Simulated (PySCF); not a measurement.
Lowest singlet excitation (eV) of eight silicon and germanium compounds: TDDFT-PBE beside TDDFT-CAM-B3LYP, computed with PySCF for isolated molecules in the bases named; differences from unrounded values. The eight are the first of their class met in an unordered collection, after screening for sound electronic states; none was chosen by its value. Each molecule has one DFT geometry for both levels.

```csv
molecule,basis,TDDFT-CAM-B3LYP,TDDFT-PBE,difference
"C₂H₇NOSi₂, SMILES CC1=N[SiH2]O[SiH2]1",def2-SVPD,3.99,3.80,-0.19
"C₃H₆F₂Si, SMILES C/C(F)=C/[SiH2]F",def2-SVPD,6.82,5.91,-0.91
"ClGeH₃Se, SMILES [GeH3][Se]Cl",def2-SVPD,2.63,2.47,-0.16
"CH5F3Si2, SMILES C[Si@H](F)[SiH](F)F",def2-SVPD,6.38,5.71,-0.67
"Si(H)2(Et)(NH2) (C2H9NSi), SMILES CC[SiH2]N",def2-SVPD,6.39,5.59,-0.79
"C₄H₉NSi, SMILES C(C[SiH2]N)C#C",def2-SVPD,6.29,5.49,-0.80
"C2H7NOSi2, SMILES N[Si@]1(O)C=C[SiH2]1",def2-SVPD,5.16,4.12,-1.04
"CHF2NO2Si, SMILES O=C=N[Si](F)(F)O",def2-SVPD,7.30,6.92,-0.38
```

TDDFT-PBE lies below TDDFT-CAM-B3LYP in 8 and above it in 0 of the eight; the mean signed difference is -0.62 and the largest -1.04 eV.
